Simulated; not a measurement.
The numbers below are computed, except where a source is named.
Trend from Hf3+ to Rn3+: ionisation energy by Delta-SCF between NIST ground configurations, and size. Level of theory: scalar-relativistic Kohn-Sham, SCAN, spin-polarised, spherical densities, finite nucleus; open shells are filled with parallel spins first (spin-orbit coupling, left out, can overturn this in heavy ions); meta-GGA in the generalised Kohn-Sham scheme; Fermi nuclear charge, rms radius of each element as measured or else 0.836 A^(1/3) + 0.57 fm (a radial shooting solver on a logarithmic mesh with Libxc functionals).

species       configuration  configuration of the ion  IE (eV)  NIST (eV)       kind  outermost  <r> outermost (bohr)
Hf3+          [Xe] 4f14 5d1                 [Xe] 4f14   32.790      33.37  semi-emp.         5d                  1.92
Ta3+          [Xe] 4f14 5d2             [Xe] 4f14 5d1   35.552         35     theory         5d                  1.83
W3+           [Xe] 4f14 5d3             [Xe] 4f14 5d2   38.161       38.2  semi-emp.         5d                  1.74
Re3+          [Xe] 4f14 5d4             [Xe] 4f14 5d3   40.714         39     theory         5d                  1.66
Os3+          [Xe] 4f14 5d5             [Xe] 4f14 5d4   43.242         41     theory         5d                  1.59
Ir3+          [Xe] 4f14 5d6             [Xe] 4f14 5d5   40.824         40     theory         5d                  1.55
Pt3+          [Xe] 4f14 5d7             [Xe] 4f14 5d6   43.807         43     theory         5d                  1.49
Au3+          [Xe] 4f14 5d8             [Xe] 4f14 5d7   46.558         45     theory         5d                  1.43
Hg3+          [Xe] 4f14 5d9             [Xe] 4f14 5d8   49.248       48.6       exp.         5d                  1.38
Tl3+         [Xe] 4f14 5d10             [Xe] 4f14 5d9   51.879      51.14       exp.         5d                  1.33
Pb3+     [Xe] 4f14 5d10 6s1            [Xe] 4f14 5d10   42.862     42.333       exp.         6s                  2.10
Bi3+                   [Hg]        [Xe] 4f14 5d10 6s1   44.990       45.4       exp.         6s                  2.01
Po3+               [Hg] 6p1                      [Hg]   34.976         36     theory         6p                  2.35
At3+               [Hg] 6p2                  [Hg] 6p1   38.043     39.650  semi-emp.         6p                  2.24
Rn3+               [Hg] 6p3                  [Hg] 6p2   41.137         37     theory         6p                  2.14

Reference values: NIST Atomic Spectra Database (exp. = measured, semi-emp. = semi-empirical, theory = theoretical value adopted there). Open shells are spherical and high-spin; term and fine-structure splittings are not resolved. Spin-orbit splitting is averaged out at the scalar-relativistic level.

Run times: 30 timed runs behind this took 0.25 to 0.41 s of wall time each (median 0.28 s), on one thread (processor not recorded).
